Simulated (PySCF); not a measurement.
Vertical excitations of a molecule C2H6F2OSi from TDDFT-PBE/def2-SVPD (PySCF), as energy in eV (oscillator strength): 6.01 (0.000), 6.31 (0.029), 6.41 (0.001), 7.13 (0.002), 7.17 (0.001), 7.41 (0.004), 7.51 (0.049), 7.59 (0.002), 7.86 (0.034), 8.01 (0.019). Lowest triplet (TDA): 5.77 eV. Geometry optimised at B3LYP-D3(BJ)/def2-SVP. The values are those of a single conformer.

Identify the compound among the candidates.
(A) OC[C@@H](F)[SiH2]F
(B) COC[SiH](F)F
(C) C[Si@@H](O)C(F)F
(D) C[C@H](O)[SiH](F)F

B, COC[SiH](F)F
